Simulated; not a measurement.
All-electron atom: He in [He].

Method: Dirac Kohn-Sham, exchange-only LDA, spin-unpolarised, spherical densities, finite nucleus; Gaussian nuclear charge, rms radius 1.6755 fm; computed with a radial shooting solver on a logarithmic mesh with Libxc functionals.

Energy parts (hartree):
total: -2.72377
kinetic: 2.72403
electron-nucleus: -6.56904
Hartree: 1.97408
exchange: -0.85284

Orbitals (lengths in bohr, moments of r in powers of bohr; r(90%) holds 90 % of the orbital's charge):
\begin{tabular}{lrrrrrr}
orbital & occ. & eigenvalue (hartree) & <r^4> & <1/r> & r(90%) & small-component weight \\ \hline
1s1/2 & 2 & -0.51698 & 5.236 & 1.642 & 1.79 & 3.63e-05 \\
\end{tabular}

The highest occupied level is 1s1/2 at -14.068 eV. The density falls to 0.001 e/bohr^3 at r = 2.60 bohr.

The run behind this took 0.01 s on one thread (processor not recorded).
